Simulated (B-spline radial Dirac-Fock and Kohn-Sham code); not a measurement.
**Energy-loss ionisation edge O3 of Fm**

System: atomic fermium, configuration [Rn] 5f12 7s2. Calculated with a B-spline atomic structure program, using the first Born approximation with generalised oscillator strengths from a Dirac-Hartree-Slater potential (longitudinal and transverse terms; continuum final states only, so no white lines or fine structure). The edge is taken at 268.7 eV (orbital energy of the model).

The run's input, task.json:

```json
{"items": [{
  "Z": 100,
  "q": 0,
  "cfg": [[1, 0, 2], [2, 0, 2], [2, 1, 6], [3, 0, 2], [3, 1, 6], [3, 2, 10], [4, 0, 2], [4, 1, 6], [4, 2, 10], [4, 3, 14], [5, 0, 2], [5, 1, 6], [5, 2, 10], [5, 3, 12], [6, 0, 2], [6, 1, 6], [7, 0, 2]],
  "A": 257,
  "rrms": 5.8852,
  "do": "eels",
  "beams": [[60, 10], [60, 20], [80, 5], [80, 10], [80, 50], [100, 100], [120, 5], [120, 20], [200, 5], [200, 10], [200, 20], [300, 10], [300, 20], [300, 50]]
}]}
```

Launch: `python xray2_run.py task.json out`

Partial cross sections σ(β, Δ) in barn, integrated over a window Δ above the edge and up to the collection semi-angle β, for parallel illumination:

```csv
E₀ (kV),β (mrad),Δ = 25 eV,Δ = 50 eV,Δ = 100 eV,Δ = 200 eV,Δ = 300 eV
60,10,959,1680,2680,3810,4400
60,20,1550,2740,4380,6250,7270
80,5,539,939,1490,2090,2390
80,10,906,1590,2550,3650,4240
80,50,2440,4490,7610,11400,13100
100,100,2290,4300,7580,12300,14800
120,5,533,935,1500,2130,2470
120,20,1270,2270,3660,5240,6100
200,5,516,910,1470,2120,2490
200,10,760,1350,2170,3140,3690
200,20,1140,2060,3370,4860,5640
300,10,?,?,?,?,?
300,20,1070,1960,3260,4810,5570
300,50,1240,2320,4080,6580,7890
```

Problem. Give the row for 300 kV and 10 mrad.

Solution. 738 b for 25 eV, 1310 b for 50 eV, 2120 b for 100 eV, 3070 b for 200 eV, 3610 b for 300 eV.
